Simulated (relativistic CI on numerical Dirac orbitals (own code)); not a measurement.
**Forbidden lines of Lv¹⁰⁸⁺**

Computed by Dirac-Coulomb-Breit CI, KLI orbitals optimised for each configuration, model QED (radiative potential, 1s self-energy scaled to tabulated hydrogen-like ionisation energies up to Z = 110 and extrapolated), unscaled Slater integrals (own radial code, finite nucleus).

Configurations in the expansion (outside the closed core 1s2): 2s2.2p4, 2s.2p5, 2p6, 2s2.2p3.3s, 2s2.2p3.3p, 2s2.2p3.3d, 2p5.3s, 2s.2p4.3s, 2p5.3p, 2s2.2p3.4s, 2s2.2p3.4p, 2s2.2p2.3s2, 2p5.3d, 2s.2p4.3p, 2s2.2p3.4d, 2s2.2p3.4f. Levels of other configurations are missing.

```tsv
λ vac (Å)	Lower	Upper	Type	A (s⁻¹)	log gf
0.3302	2s2.2p4 3P_2 [1]	2s2.2p3.3p 3P_0 [76]	E2	1.86e+13	-3.52
0.3302	2s2.2p4 3P_2 [1]	2s2.2p3.3p 5P_3 [75]	E2	1.05e+13	-2.92
0.3756	2s2.2p4 3P_2 [1]	2s2.2p3.4f 3F_3 [49]	E2	7.72e+13	-1.94
0.3756	2s2.2p4 3P_2 [1]	2s2.2p3.4f 3F_4 [47]	E2	1.29e+14	-1.61
0.3770	2s2.2p4 1S_0 [2]	2s2.2p3.4f 1D_2 [50]	E2	7.09e+13	-2.12
0.3817	2s2.2p4 3P_2 [1]	2s2.2p3.4p 3P_0 [34]	E2	1.88e+13	-3.39
0.3822	2s2.2p4 3P_2 [1]	2s2.2p3.4p 3P_1 [32]	E2	6.91e+12	-3.34
0.3822	2s2.2p4 3P_2 [1]	2s2.2p3.4p 3D_3 [31]	E2	7.13e+12	-2.96
0.4992	2s2.2p4 3P_2 [1]	2s2.2p3.3d 3F°_4 [19]	M2	2.92e+12	-3.01
0.5161	2s2.2p4 3P_2 [1]	2s2.2p3.3p 3P_0 [14]	E2	4.25e+13	-2.77
0.5185	2s2.2p4 3P_2 [1]	2s2.2p3.3p 3P_1 [12]	E2	1.68e+13	-2.69
0.5186	2s2.2p4 3P_2 [1]	2s2.2p3.3p 3D_3 [11]	E2	1.68e+13	-2.32
0.5200	2s2.2p4 1S_0 [2]	2s2.2p3.3p 3P_2 [13]	E2	8.44e+12	-2.77
0.6175	2s2.2p4 1D_2 [4]	2s2.2p3.3p 3P_2 [61]	E2	1.05e+13	-2.52
0.6178	2s2.2p4 3P_1 [3]	2s2.2p3.3p 3D_1 [60]	E2	7.68e+12	-2.88
0.6180	2s2.2p4 1D_2 [4]	2s2.2p3.3p 3D_1 [60]	E2	7.68e+12	-2.88
0.6210	2s2.2p4 3P_2 [1]	2s2.2p3.3p 3P_1 [10]	M1	6.00e+12	-2.98
0.6210	2s2.2p4 3P_2 [1]	2s2.2p3.3p 3P_1 [10]	E2	1.51e+13	-2.58
0.6211	2s2.2p4 3P_2 [1]	2s2.2p3.3p 3D_2 [9]	M1	3.60e+12	-2.98
0.6211	2s2.2p4 3P_2 [1]	2s2.2p3.3p 3D_2 [9]	E2	2.11e+13	-2.21
0.6217	2s2.2p4 3P_1 [3]	2s2.2p3.3p 3F_2 [58]	E2	1.25e+13	-2.44
0.6219	2s2.2p4 1D_2 [4]	2s2.2p3.3p 3F_3 [59]	E2	1.79e+13	-2.14
0.6251	2s2.2p4 1S_0 [2]	2s2.2p3.3p 3D_2 [9]	E2	5.86e+12	-2.77
0.8974	2s2.2p4 3P_1 [3]	2s2.2p4 3P_0 [23]	M1	3.72e+13	-2.35
0.9088	2s2.2p4 3P_2 [1]	2s2.2p4 1D_2 [4]	M1	9.03e+12	-2.25
0.9089	2s2.2p3.3p 3D_3 [11]	2s2.2p3.3p 5P_3 [75]	M1	1.51e+13	-1.88
0.9093	2s2.2p4 3P_2 [1]	2s2.2p4 3P_1 [3]	M1	1.52e+13	-2.25
0.9095	2s2.2p3.3s 3P°_2 [7]	2s2.2p3.3s 5S°_2 [51]	M1	1.53e+13	-2.02
0.9106	2s2.2p3.3p 3D_2 [9]	2s2.2p3.3p 3F_2 [58]	M1	1.26e+13	-2.11
0.9109	2s2.2p3.3p 3P_1 [10]	2s2.2p3.3p 5P_1 [57]	M1	1.50e+13	-2.25
```

Terms are leading LS components. Brackets give the number of a level in order of energy, since labels repeat. The list gives strong lines, with weight on those to low levels, among the lowest 200 of 291 levels, so that lines to higher ones, which can be the strongest, are missing. Levels whose partners in the same complex of configurations lie outside the list can be far off, and so can their lines. Rates are taken at the computed energies, electric ones in the length gauge.

At this charge energies of transitions that change n are usually good to better than 1 %, and those within a shell (Δn = 0) to a few per cent.

LS names give the leading component of a level, which can be under half, so a name can repeat, a term be missing and a line seem to break the LS rules.

The calculation behind this needed 2.5 s on one thread (processor not recorded).
